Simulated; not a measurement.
Species: Pu II. Configuration: [Rn] 5f6 7p1 (not the ground configuration). Method: scalar-relativistic Kohn-Sham, r2SCAN, spin-polarised, spherical densities, finite nucleus; open shells are filled with parallel spins first (spin-orbit coupling, left out, can overturn this in heavy ions); meta-GGA in the generalised Kohn-Sham scheme; Fermi nuclear charge, rms radius 5.8948 fm; computed with a radial shooting solver on a logarithmic mesh with Libxc functionals.

Unscreened Slater integrals over Kohn-Sham orbitals (hartree). They are taken over the spin-up orbitals.

F0(7p,7p): 0.17867
F2(7p,7p): 0.10027
F0(7p,5f): 0.22670
F2(7p,5f): 0.037558
G2(7p,5f): 0.0097096
G4(7p,5f): 0.0085749
F0(7p,6p): 0.22309
F2(7p,6p): 0.048837
G0(7p,6p): 0.0079470
G2(7p,6p): 0.010879
F0(7p,6s): 0.22635
G1(7p,6s): 0.014109
F0(5f,5f): 0.67178
F2(5f,5f): 0.32661
F4(5f,5f): 0.21064
F6(5f,5f): 0.15368
F0(5f,6p): 0.56533
F2(5f,6p): 0.25760
G2(5f,6p): 0.18303
G4(5f,6p): 0.13261
F0(5f,6s): 0.64577
G3(5f,6s): 0.21080
F0(6p,6p): 0.51444
F2(6p,6p): 0.28095
F0(6p,6s): 0.56254
G1(6p,6s): 0.34959
F0(6s,6s): 0.63423

Derived for the open shells (J is the average intra-shell exchange parameter used in DFT+U). 5f: F4/F2 = 0.645, F6/F2 = 0.471, J = (286 F2 + 195 F4 + 250 F6)/6435 = 0.02687 hartree. 7p: J = F2/5 = 0.02005 hartree.

Time and hardware: the run behind this took 0.33 s of wall time on one thread (processor not recorded).
